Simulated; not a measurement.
Consider the ligand exchange at the Si–N bond: `C[SiH2]N[SiH2]F` + `C=N` → `C=N[SiH2]C` + `N[SiH2]F`.

Computed with an electronic-structure code on PBE0-D4/def2-TZVP structures; ΔE is electronic, products minus reactants. CCSD(T)/CBS is the MP2 limit (def2-TZVPP, def2-QZVPP) plus CCSD(T) − MP2 in def2-TZVPP, frozen cores. This one scheme is used for every species. Functionals use def2-TZVPP. One conformer a species, not always the lowest.

| level | ΔE (eV) |
| --- | --- |
| ωB97M-V | 0.18 |
| r2SCAN | 0.15 |
| PBE0 | 0.15 |
| HF/def2-TZVPP | 0.17 |
| MP2/def2-TZVPP | 0.19 |
| MP2/def2-QZVPP | 0.18 |
| SCS-MP2/def2-QZVPP | 0.19 |
| CCSD/CBS(def2) | 0.21 |

(1) What does CCSD(T)/CBS give? (An estimate is asked.)

Largest T1 diagnostic among the species: 0.012.

Results:

(1) The program gave: +0.21 eV. The listed levels differ from it by -0.03, -0.06, -0.06, -0.04, -0.02, -0.03, -0.02, 0.00 eV.

The D4 term adds +0.04 eV with B3LYP and +0.02 eV with PBE0; it sums over pairs of atoms, weighted by their polarisabilities, and B3LYP, whose exchange is more repulsive, gets the larger term.

B3LYP here is the variant with VWN-RPA as its local correlation; programs differ in this.

CCSD(T)/CBS has its own doubt, a few kJ/mol and more with outer-core shells, so smaller differences from it don't rank the levels.

Wall-clock times of runs on species here (5 to 13 atoms): PBE0-D4/def2-TZVPP single point (4 runs), 0.8 to 3.9 s each; CCSD(T)/def2-TZVPP single point (4 runs), 2.5 s to 4.8 min each. They ran on 2 to 4 threads of Arm Neoverse V1 (where recorded). Some hosts were shared with other jobs. The program was a development build.
